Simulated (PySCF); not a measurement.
Here is a job for PySCF.
```python
from pyscf import gto, scf, dft

mol = gto.Mole()
mol.atom = '''
    C     1.24760208    0.54566382   -0.00331419
    C     0.93082228   -0.85695853    0.50345098
    O    -0.15991025   -1.43150908   -0.19448444
    C    -1.07917808   -0.47111564   -0.68388278
    C    -1.09924628    0.78241036    0.18374599
    O     0.15991025    1.43150908    0.19448444
    H     2.09693148    0.96680557    0.53998539
    H     1.50161800    0.49859197   -1.07264938
    H     1.78470278   -1.52148733    0.35118538
    H     0.70520466   -0.81394478    1.57930603
    H    -0.81802512   -0.19601868   -1.71651940
    H    -2.06088120   -0.95084892   -0.68707632
    H    -1.82075306    1.50553068   -0.20409445
    H    -1.38879754    0.51137149    1.20986274
'''
mol.basis = 'def2-svpd'
mol.verbose = 3
mol.build()

mf = dft.RKS(mol)
mf.xc = 'm062x'
mf = mf.density_fit(auxbasis='def2-universal-jkfit')
mf.kernel()
```

**Question.** What does this run give for the nuclear repulsion energy, dipole moment, number of basis functions, Mulliken (on the basis functions themselves) charges in atom order, HOMO energy?

**Answer.** 
```yaml
nuclear_repulsion_energy: 264.9418 Eh
dipole_moment: 0.00 D
number_of_basis_functions: 190
Mulliken (on the basis functions themselves) charges in atom order: C1 0.59, C2 0.59, O3 -0.69, C4 0.59, C5 0.59, O6 -0.69, H7 -0.28, H8 0.03, H9 -0.28, H10 0.03, H11 0.03, H12 -0.28, H13 -0.28, H14 0.03
HOMO energy: -8.71 eV
```
The Mulliken charges are distorted by the diffuse functions of def2-SVPD: the negative hydrogens and their large spread are artefacts of the basis, not real polarity of the C–H bonds. The molecule is 1,4-dioxane in a twist-boat form, not its more stable chair, so the HOMO energy and charges belong to that conformer.
